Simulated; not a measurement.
Consider the cleavage of the Ge–Ge bond: `[OH][GeH2][GeH2][OH]` + `NCF` → `[OH][GeH2][NH]CF` + `[OH][GeH3]`.

Program: an electronic-structure code. Geometries: PBE0-D4/def2-TZVP. ΔE: electronic, gas phase. CCSD(T)/CBS adds triple-zeta CCSD(T) − MP2 to the extrapolated MP2 energy (def2 sets, frozen cores). DFT in def2-TZVPP. HSE06 is defined as in plane-wave codes. For Ge outer-core shells are correlated without core-valence functions, which leaves a few kJ/mol of doubt a bond. Scalar relativity is left out up to krypton. Each species was taken in one conformer, which may not be the lowest.

CCSD(T)/CBS gives -0.03 eV.

(1) Another level gave +0.12 eV. Which?
A. SCS-MP2/def2-TZVPP
B. r2SCAN0/def2-TZVPP
C. HSE06/def2-TZVPP
D. CCSD(T)/def2-TZVPP

Largest T1 diagnostic among the species: 0.012.

## Answers

(1) C. HSE06 0.12, SCS-MP2/def2-TZVPP -0.10, r2SCAN0 0.04, CCSD(T)/def2-TZVPP -0.06 eV.

At CCSD(T), def2-SVP lies −0.15 eV from the extrapolated value and def2-TZVPP −0.03 eV. From PBE to PBE0 (25 % exact exchange), in def2-TZVPP and without D4, ΔE moves by −0.05 eV.

CCSD(T)/CBS has its own doubt, a few kJ/mol and more with outer-core shells, so smaller differences from it don't rank the levels.

Wall-clock times of runs on species here (6 to 11 atoms): PBE0-D4/def2-TZVPP single point (4 runs), 0.4 to 3.7 s each; CCSD(T)/def2-TZVPP single point (4 runs), 2.5 s to 5.4 min each. They ran on 2 to 4 threads of various AMD EPYC, Arm Neoverse and Intel Xeon processors. The hosts were shared, and the program was a development build.
